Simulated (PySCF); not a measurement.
rubidium atom (Rb), doublet (core potentials on Rb).

Input for PySCF:
```python
from pyscf import gto, scf
import numpy

mol = gto.Mole()
mol.atom = '''
    Rb    0.00000000    0.00000000    0.00000000
'''
mol.basis = 'def2-tzvpd'
mol.ecp = {'Rb': 'def2-tzvpd'}
mol.spin = 1
mol.verbose = 4
mol.build()
print('smallest overlap eigenvalue', numpy.linalg.eigvalsh(mol.intor('int1e_ovlp'))[0])

mf = scf.UHF(mol)
mf = mf.density_fit(auxbasis='def2-universal-jkfit')
mf.kernel()
```

Estimate the number of basis functions that DF-HF/def2-TZVPD (PySCF) returns for this input.

33

What HOMO energy does DF-HF/def2-TZVPD give?

-3.82 eV

Predict the total energy from DF-HF/def2-TZVPD.

-47.605133 Ry

Estimate the <S^2> that DF-HF/def2-TZVPD returns for this input.

0.750

These values belong to the state on which the SCF converged, which isn't shown to be the lowest.
